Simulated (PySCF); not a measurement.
Delta-SCF ions had no search for a lower state. Excitations are Tamm–Dancoff values on a coarser integration grid. The basis has no diffuse functions, so Rydberg states are missing or too high.

C4H6S, SMILES `S=CC1CC1` (S–C–C–C torsion 147°) (charge 0, multiplicity 1)

The numbers are results of PySCF with M06-2X/def2-TZVP // B3LYP-D3(BJ)/def2-TZVP, not measurements.

- HOMO: -7.52 eV
- dipole moment: 3.28 D
- HOMO–LUMO gap: 6.49 eV
- LUMO: -1.03 eV
- S1 excitation (TDA): 2.46 eV
- S1 oscillator strength: 0.000
- brightest of the four lowest singlets (TDA): 5.71 eV
- T1 excitation (TDA): 2.07 eV
- S1–T1 gap (TDA): 0.38 eV
- vertical ionisation energy (Delta-SCF): 8.57 eV
- total energy: -554.1551 Ha
- cost: very roughly 14 core-minutes

```xyz
11

S      2.8495    -0.7585     0.7102
C      1.5129    -0.2326    -0.0409
C      0.1649    -0.2308     0.5002
C     -0.7794     0.8987     0.0956
C     -1.0028    -0.4580    -0.4569
H      1.5901     0.1675    -1.0555
H      0.0616    -0.6219     1.5026
H     -0.3802     1.6624    -0.5578
H     -1.4379     1.2649     0.8706
H     -0.7591    -0.6388    -1.4949
H     -1.8196    -1.0530    -0.0733
```
Charge 0, spin multiplicity 1.
